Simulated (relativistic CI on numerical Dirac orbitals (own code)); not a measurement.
**Level scheme of Ac⁶⁸⁺**

These numbers are calculated, not measured: Dirac-Coulomb-Breit CI, orbitals from a KLI potential per configuration, model QED, unscaled Slater integrals (own radial code, finite nucleus).

Configuration list (outside the closed core [Ne]): 3s2 3p6 3d3, 3s2 3p5 3d4, 3s 3p6 3d4, 3s2 3p6 3d2 4s, 3s2 3p6 3d2 4p, 3s2 3p6 3d2 4d, 3s2 3p5 3d3 4s, 3s2 3p6 3d2 4f, 3s2 3p5 3d3 4p, 3s 3p6 3d3 4s, 3s2 3p6 3d 4s 4p, 3p6 3d4 4p, 3s 3p6 3d3 4p, 3s2 3p6 3d2 5s, 3s2 3p6 3d2 5p, 3s2 3p6 3d 4p 4d, 3s2 3p6 3d2 5d, 3s2 3p6 3d2 5f, 3s2 3p6 3d2 5g, 3s2 3p6 3d2 6s, 3s 3p6 3d2 4s 4p, 3p6 3d5, 3p5 3d6, 3p5 3d5 4s, 3s2 3p6 3d 4s2, 3s2 3p6 4s2 4p, 3s2 3p6 4s2 4d, 3p6 3d4 4s, 3p5 3d4 4s2, 3s2 3p6 3d 4s 4d, 3s2 3p6 4s 4p 4d, 3s2 3p6 4s 4d2, 3s2 3p5 3d 4s2 4d, 3s2 3p6 3d 4p2, 3s2 3p6 4s 4p2, 3s2 3p6 4p3, 3s2 3p6 4p2 4d, 3s2 3p5 3d 4s 4p2, 3s2 3p6 3d 4d2, 3s2 3p6 4p 4d2, 3s2 3p6 4d3, 3s2 3p5 3d 4s 4d2, 3s 3p6 3d2 4s2, 3s 3p6 3d 4s2 4p, 3s 3p6 3d 4s2 4d. Double excitations out of closed p, d and f shells are left out; levels of such configurations are missing from the list, as are those of other unlisted configurations, and high levels can miss mixing partners. These lack a partner that the ground configuration has and come out too high: 3s2 3p5 3d3 4p.

The lowest level is 3s2 3p6 3d3 2D_3/2, with 43 % of that term; Hund's rules for 3s2 3p6 3d3 give 4F with J = 3/2, of which the calculation keeps J, while another term leads.

```
No.  Configuration  Term     J   E (eV)    %  Landé g
  1    3s2 3p6 3d3    2D   3/2    0.000   43    0.745
  2    3s2 3p6 3d3    4F   5/2  164.865   78    1.051
  3    3s2 3p6 3d3    4P   3/2  172.697   38    1.142
  4    3s2 3p6 3d3    2H   9/2  176.258   50    1.014
  5    3s2 3p6 3d3    2G   7/2  177.743   51    1.020
  6    3s2 3p6 3d3    4P   1/2  179.791   55    1.762
  7    3s2 3p6 3d3    2D   5/2  212.129   51    1.193
  8    3s2 3p6 3d3    4F   7/2  340.436   72    1.127
  9    3s2 3p6 3d3    4F   9/2  346.383   48    1.119
 10    3s2 3p6 3d3    4P   3/2  354.272   40    1.083
 11    3s2 3p6 3d3    2H  11/2  357.704  100    1.072
 12    3s2 3p6 3d3    2P   1/2  358.093   55    1.541
 13    3s2 3p6 3d3    4P   5/2  358.732   45    1.317
 14    3p5 3d4(3P)   4D°   3/2  368.660   20    1.370
 15    3s2 3p6 3d3    2F   7/2  370.697   75    1.068
 16    3s2 3p6 3d3    2F   5/2  372.057   47    1.069
 17    3s2 3p6 3d3    2D   3/2  399.949   84    0.843
 18    3s2 3p6 3d3    2G   9/2  522.848   47    1.166
 19    3p5 3d4(3P)   4D°   5/2  525.220   29    1.446
 20    3p5 3d4(5D)   4P°   1/2  535.283   27    1.704
 21    3p5 3d4(3P)   2D°   3/2  536.457   25    1.305
 22    3p5 3d4(3F)   4F°   9/2  538.096   27    1.167
 23    3p5 3d4(1D)   2F°   7/2  538.835   26    1.188
 24    3s2 3p6 3d3    2P   3/2  541.580   45    1.160
 25    3p5 3d4(1G)   2H°  11/2  542.178   30    1.126
 26    3s2 3p5 3d4   2F°   7/2  546.863   20    1.111
 27    3s2 3p5 3d4   2D°   5/2  554.326   23    1.049
 28    3s2 3p6 3d3    2D   5/2  554.722   57    1.166
 29    3p5 3d4(3F)   4D°   3/2  560.082   22    1.354
 30    3p5 3d4(3F)   4D°   5/2  563.842   24    1.234
 31    3p5 3d4(3F)   2G°   9/2  564.442   32    1.106
 32    3p5 3d4(3D)   2F°   7/2  569.741   24    1.123
 33    3p5 3d4(5D)   4D°   1/2  591.638   41    0.550
 34    3p5 3d4(1G)   2F°   5/2  597.746   40    0.857
 35    3p5 3d4(1F)   2D°   3/2  607.007   39    0.819
 36    3p5 3d4(5D)   6D°   7/2  695.178   30    1.368
 37    3p5 3d4(5D)   6D°   9/2  695.972   28    1.239
 38    3p5 3d4(3F)   4G°  11/2  703.121   32    1.187
 39    3p5 3d4(5D)   4P°   1/2  703.189   31    1.546
 40    3p5 3d4(5D)   4F°   3/2  703.721   23    1.355
 41    3p5 3d4(5D)   6P°   5/2  707.219   23    1.340
 42    3p5 3d4(3H)   4I°  13/2  708.167   46    1.137
 43    3p5 3d4(1I)   2K°  15/2  711.127   55    1.108
 44    3s2 3p5 3d4   4F°   7/2  711.904   22    1.065
 45    3p5 3d4(3G)   4G°  11/2  712.217   31    1.132
 46    3s2 3p5 3d4   2G°   9/2  714.604   27    1.160
 47    3p5 3d4(3F)   4F°   7/2  715.808   26    1.237
 48    3p5 3d4(3G)   4F°   5/2  718.996   21    1.098
 49    3p5 3d4(3G)   2H°   9/2  720.531   40    1.062
 50    3p5 3d4(3D)   4P°   3/2  721.204   28    1.388
 51    3p5 3d4(3D)   4D°   5/2  721.513   38    1.254
 52    3p5 3d4(1I)   2I°  13/2  724.101   56    1.082
 53    3p5 3d4(3P)   4D°   7/2  726.294   34    1.164
 54    3p5 3d4(1G)   2F°   5/2  727.504   37    1.001
 55    3p5 3d4(3F)   4G°   9/2  727.590   34    1.119
 56    3p5 3d4(1G)   2H°  11/2  727.921   55    1.085
 57    3p5 3d4(3F)   4F°   3/2  732.767   35    0.898
 58    3p5 3d4(3H)   4G°   7/2  742.064   26    1.124
 59    3p5 3d4(3F)   4G°  11/2  743.498   48    1.146
 60    3p5 3d4(3D)   2D°   3/2  745.982   27    1.217
 61    3p5 3d4(3H)   2H°   9/2  748.020   31    1.079
 62    3p5 3d4(3F)   4D°   1/2  750.044   56    0.711
 63    3p5 3d4(1G)   2F°   5/2  750.627   37    1.106
 64    3p5 3d4(3F)   4D°   3/2  753.998   26    1.036
 65    3p5 3d4(5D)   4F°   5/2  754.679   31    1.135
 66    3p5 3d4(3F)   2G°   7/2  755.806   27    1.106
 67    3p5 3d4(1G)   2H°  11/2  758.887   49    1.079
 68    3p5 3d4(3F)   4F°   9/2  764.616   44    1.161
 69    3p5 3d4(3F)   4D°   3/2  768.157   32    1.035
 70    3p5 3d4(1D)   2F°   7/2  770.404   28    1.080
```

Energies count from the lowest computed level; ° marks odd parity. Percentages are summed over parent terms; the parents shown are those of the largest component, closed shells are left out there.

The mean weight of the leading LS term, summed over parents, in these 70 levels is 39 %, and that of the leading jj configuration (from the same eigenvectors) 99 %, so jj coupling describes them better and the LS labels are nominal.

At this charge energies of transitions that change n are usually good to better than 1 %, and those within a shell (Δn = 0) to a few per cent.

LS names give the leading component of a level, which can be under half, so a name can repeat, a term be missing and a line seem to break the LS rules.

Cost: the calculation behind this took 8.3 s of wall time on one thread of Intel Xeon Platinum 8375C (Ice Lake). The host was shared with other jobs, which can slow a run.
